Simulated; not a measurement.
`N[CH]([AlH2])[SiH3]` and `NC([SiH3])[SeH]` differ in one atom or group.

PBE0-D4/def2-TZVP geometries, multiplicity 1. Each molecule was computed in one conformer, which needn't be the lowest.

Scalar relativity is left out up to krypton.

```csv
property,`N[CH]([AlH2])[SiH3]`
LUMO energy (PBE0/def2-TZVPP) / eV,-1.46
LUMO energy (B3LYP/def2-TZVPP) / eV,-1.67
HOMO–LUMO gap (ωB97M-V/def2-TZVPP) / eV,9.41
HOMO energy (B3LYP/def2-TZVPP) / eV,-6.70
size of the dipole moment (ωB97M-V/def2-TZVPP) / D,1.86
HOMO energy (ωB97M-V/def2-TZVPP) / eV,-9.29
```

**Question.** What does the change do to each property? (Estimate.)

**Answer.** The calculation gave: 
```csv
property,`NC([SiH3])[SeH]`,shift
LUMO energy (PBE0/def2-TZVPP) / eV,-0.29,1.17
LUMO energy (B3LYP/def2-TZVPP) / eV,-0.52,1.15
HOMO–LUMO gap (ωB97M-V/def2-TZVPP) / eV,10.06,0.65
HOMO energy (B3LYP/def2-TZVPP) / eV,-6.18,0.52
size of the dipole moment (ωB97M-V/def2-TZVPP) / D,1.94,0.08
HOMO energy (ωB97M-V/def2-TZVPP) / eV,-8.59,0.70
```

With PBE0 the HOMO rises by 0.53 eV and the LUMO rises by 1.17 eV, so the gap widens by about 0.64 eV. PBE moves the HOMO by 0.30 eV and ωB97M-V by 0.70 eV. Dipoles are sizes alone; their direction can turn.

B3LYP here is the variant with VWN-RPA as its local correlation; programs differ in this.

Spin–orbit coupling is left out; it splits and shifts lone-pair levels of the heavy atoms by tenths of an eV.

Positive LUMOs are unbound, so they and the gaps depend on the basis.

Wall times of runs on species here (11 to 12 atoms): PBE0-D4/def2-TZVPP single point (2 runs), 3.2 to 3.6 s each; wB97M-V/def2-TZVPP single point (2 runs), 12 to 13 s each; PBE0-D4/def2-TZVP relaxation (2 runs), 45 to 51 s each. They ran on 4 threads of Arm Neoverse V1. The hosts were shared, and the program was a development build.
